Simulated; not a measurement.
C16H18CrF12N2O4⁻, that is Cr(tmeda)(hfac)2 with one electron more. Charge -1, multiplicity 6. Geometry r2SCAN-D4/def2-SVP, that of the neutral quintet; atoms count from 1.

```xyz
53

Cr    0.1041   -0.1833   -0.0206
N    -0.6650   -1.2275    1.7210
C    -0.2343   -0.5867    2.9765
C    -2.1401   -1.2729    1.6931
C    -0.0891   -2.5833    1.5716
C     1.3674   -2.5089    1.1405
N     1.4989   -1.8100   -0.1599
C     1.1635   -2.6981   -1.2912
C     2.8735   -1.3059   -0.3558
H    -0.6295   -1.1449    3.8458
H    -0.6255    0.4404    3.0041
H     0.8586   -0.5269    3.0374
H    -2.5232   -1.8510    2.5545
H    -2.4775   -1.7192    0.7504
H    -2.5239   -0.2445    1.7413
H    -0.6859   -3.1072    0.8089
H    -0.1817   -3.1551    2.5159
H     1.8042   -3.5246    1.0825
H     1.9561   -1.9428    1.8792
H     1.9078   -3.5129   -1.3607
H     1.1787   -2.1054   -2.2159
H     0.1555   -3.1123   -1.1800
H     3.5850   -2.1502   -0.4079
H     2.9030   -0.7377   -1.2956
H     3.1433   -0.6312    0.4647
O    -1.1465    1.2897    0.2308
C    -0.7982    2.4973    0.4885
C    -1.8740    3.5067    0.1204
F    -2.9833    3.2897    0.8497
F    -2.2104    3.3830   -1.1695
F    -1.4853    4.7710    0.3336
C     0.4033    2.9165    1.0713
C     1.4087    1.9981    1.3815
C     2.6035    2.4088    2.2209
F     3.7534    2.0459    1.6323
F     2.5587    1.7810    3.4169
F     2.6502    3.7246    2.4522
O     1.4361    0.7548    1.0632
H     0.5426    3.9694    1.3117
O    -1.1827   -1.1858   -1.0688
C    -1.7328   -0.6986   -2.1450
C    -2.9817   -1.4434   -2.5419
F    -3.8796   -1.4571   -1.5340
F    -2.6997   -2.7354   -2.8168
F    -3.5824   -0.9205   -3.6176
C    -1.2657    0.3893   -2.8782
C    -0.0536    1.0128   -2.5494
C     0.3576    2.3116   -3.2011
F     0.4281    3.2965   -2.2794
F    -0.4985    2.7066   -4.1543
F     1.5771    2.2164   -3.7588
O     0.7934    0.5974   -1.6540
H    -1.8621    0.7761   -3.7036
```

Single mean-field runs in def2-SVP are fitted with def2-universal-jkfit.

Q: Estimate the Mulliken populations of the heavy atoms from the PBE0/def2-SVP orbitals of the program.

A: 
```csv
atom,charge (e),spin (α − β),d electrons
Cr1,0.78,3.24,4.30
N2,-0.53,-0.04,–
C3,0.08,0.00,–
C4,0.08,0.00,–
C5,0.11,0.00,–
C6,0.11,0.00,–
N7,-0.54,-0.04,–
C8,0.09,0.00,–
C9,0.08,0.00,–
O26,-0.46,0.10,–
C27,0.03,0.47,–
C28,0.57,0.00,–
F29,-0.21,0.01,–
F30,-0.19,0.01,–
F31,-0.20,0.00,–
C32,-0.10,-0.25,–
C33,0.03,0.47,–
C34,0.56,0.00,–
F35,-0.20,0.01,–
F36,-0.22,0.01,–
F37,-0.19,0.00,–
O38,-0.49,0.11,–
O40,-0.51,0.09,–
C41,0.06,0.44,–
C42,0.57,0.00,–
F43,-0.20,0.01,–
F44,-0.21,0.01,–
F45,-0.19,0.00,–
C46,-0.09,-0.24,–
C47,0.04,0.48,–
C48,0.58,0.00,–
F49,-0.19,0.01,–
F50,-0.20,0.00,–
F51,-0.21,0.01,–
O52,-0.46,0.07,–
```
Mulliken values depend strongly on the basis.

Q: Where does the spin sit?

A: Summed by element: Cr 3.24, N -0.08, C 1.38, H 0.02, O 0.37, F 0.07, of 5 unpaired in all. Largest on single atoms: Cr1 3.24, C47 0.48, C27 0.47.

Q: And the Mayer bond orders between heavy atoms (over 0.3)?

A: Cr1–N2 0.39 (2.17 Å); Cr1–N7 0.41 (2.15 Å); Cr1–O26 0.69 (1.95 Å); Cr1–O38 0.61 (1.96 Å); Cr1–O40 0.64 (1.94 Å); Cr1–O52 0.71 (1.94 Å); N2–C3 0.92 (1.47 Å); N2–C4 0.92 (1.48 Å); N2–C5 0.93 (1.48 Å); C5–C6 1.08 (1.52 Å); C6–N7 0.93 (1.48 Å); N7–C8 0.91 (1.48 Å); N7–C9 0.92 (1.48 Å); O26–C27 1.23 (1.28 Å); C27–C28 1.01 (1.52 Å); C27–C32 1.32 (1.40 Å); C28–F29 1.10 (1.35 Å); C28–F30 1.12 (1.34 Å); C28–F31 1.10 (1.34 Å); C32–C33 1.33 (1.40 Å); C33–C34 1.02 (1.52 Å); C33–O38 1.21 (1.28 Å); C34–F35 1.10 (1.34 Å); C34–F36 1.08 (1.35 Å); C34–F37 1.11 (1.34 Å); O40–C41 1.19 (1.30 Å); C41–C42 1.02 (1.51 Å); C41–C46 1.36 (1.39 Å); C42–F43 1.08 (1.35 Å); C42–F44 1.09 (1.35 Å); C42–F45 1.11 (1.34 Å); C46–C47 1.31 (1.40 Å); C47–C48 1.00 (1.51 Å); C47–O52 1.22 (1.30 Å); C48–F49 1.10 (1.35 Å); C48–F50 1.10 (1.34 Å); C48–F51 1.10 (1.34 Å).
